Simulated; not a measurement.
Values are calculated unless marked as measured or tabulated.
The einsteinium ion Es2+, configuration [Rn] 5f9.5 7s1.5 (fractional occupations, a model configuration). Code: a radial shooting solver on a logarithmic mesh with Libxc functionals. Model: Dirac Kohn-Sham, LDA (Slater exchange, Perdew-Wang correlation), spin-unpolarised, spherical densities, finite nucleus; open shells are shared between the two j in proportion to 2j + 1; Fermi nuclear charge, rms radius 5.85 fm (estimated from 0.836 A^(1/3) + 0.57 fm).

Unscreened Slater integrals over Kohn-Sham orbitals (cm^-1). Large and small components are both included.

F0(7s1/2,7s1/2): 64499
F0(7s1/2,5f7/2): 81024
G3(7s1/2,5f7/2): 4941.2
F0(7s1/2,5f5/2): 81239
G3(7s1/2,5f5/2): 4686.9
F0(7s1/2,6p3/2): 77297
G1(7s1/2,6p3/2): 10659
F0(5f7/2,5f7/2): 182270
F2(5f7/2,5f7/2): 90327
F4(5f7/2,5f7/2): 58957
F6(5f7/2,5f7/2): 43286
F0(5f7/2,5f5/2): 184780
F2(5f7/2,5f5/2): 91628
F4(5f7/2,5f5/2): 59843
G2(5f7/2,5f5/2): 91478
G4(5f7/2,5f5/2): 59764
G6(5f7/2,5f5/2): 43898
F0(5f7/2,6p3/2): 138490
F2(5f7/2,6p3/2): 58922
G2(5f7/2,6p3/2): 36122
G4(5f7/2,6p3/2): 27007
F0(5f5/2,5f5/2): 187390
F2(5f5/2,5f5/2): 93057
F4(5f5/2,5f5/2): 60835
F0(5f5/2,6p3/2): 139460
F2(5f5/2,6p3/2): 58276
G2(5f5/2,6p3/2): 34424
G4(5f5/2,6p3/2): 25939
F0(6p3/2,6p3/2): 120680
F2(6p3/2,6p3/2): 66007

Timing: the calculation behind this took 0.26 s (wall time) on one thread of Arm Neoverse N1. The host was shared with other jobs, which can slow a run.
